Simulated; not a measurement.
Values are calculated unless marked as measured or tabulated.
Species: Th. Configuration: [Rn] 6d1 7s2 7p1 (not the ground configuration).

Level of theory: scalar-relativistic Kohn-Sham, PBE, spin-unpolarised, spherical densities, finite nucleus; Fermi nuclear charge, rms radius 5.7848 fm (a radial shooting solver on a logarithmic mesh with Libxc functionals).

Energy parts (hartree):
part                       energy
total                 -26433.3807
kinetic                30776.9280
electron-nucleus      -66621.9924
Hartree                 9864.8243
exchange-correlation    -453.1406

Orbitals (lengths in bohr, moments of r in powers of bohr; <r^-3> diverges for s and p1/2; r(max) is where P^2 peaks):
\begin{tabular}{lrrrrrr}
orbital & occ. & eigenvalue (hartree) & <r^4> & <r^-3> & <1/r> & r(max) \\ \hline
1s & 2 & -4039.215 & 2.202e-07 & - & 117.9 & 0.008453 \\
2s & 2 & -749.1874 & 0.00003048 & - & 27.78 & 0.04996 \\
2p & 6 & -627.4396 & 0.00002714 & 43280 & 23.49 & 0.04243 \\
3s & 2 & -187.8578 & 0.001077 & - & 10.26 & 0.1412 \\
3p & 6 & -153.8423 & 0.001264 & 10410 & 9.045 & 0.1434 \\
3d & 10 & -123.2179 & 0.0009742 & 1179 & 8.413 & 0.1171 \\
4s & 2 & -47.30285 & 0.02208 & - & 4.469 & 0.3150 \\
4p & 6 & -36.17404 & 0.03037 & 2701 & 3.953 & 0.3355 \\
4d & 10 & -24.59744 & 0.03860 & 277.6 & 3.570 & 0.3390 \\
4f & 14 & -12.20349 & 0.04683 & 61.16 & 3.221 & 0.2963 \\
5s & 2 & -10.49117 & 0.4149 & - & 1.994 & 0.6600 \\
5p & 6 & -7.09950 & 0.6829 & 618.0 & 1.725 & 0.7326 \\
5d & 10 & -3.43638 & 1.453 & 50.97 & 1.420 & 0.8340 \\
6s & 2 & -1.77662 & 9.744 & - & 0.8581 & 1.412 \\
6p & 6 & -0.94434 & 22.38 & 104.6 & 0.6932 & 1.673 \\
7s & 2 & -0.20679 & 436.1 & - & 0.3226 & 3.431 \\
6d & 1 & -0.17511 & 181.8 & 4.481 & 0.4352 & 2.358 \\
7p & 1 & -0.07529 & 1813 & 9.628 & 0.2282 & 4.617 \\
\end{tabular}

The highest occupied level is 7p at -2.049 eV. The density falls to 0.001 e/bohr^3 at r = 5.72 bohr.

Run time: the run behind this needed 0.16 s (wall time) on one thread (processor not recorded).
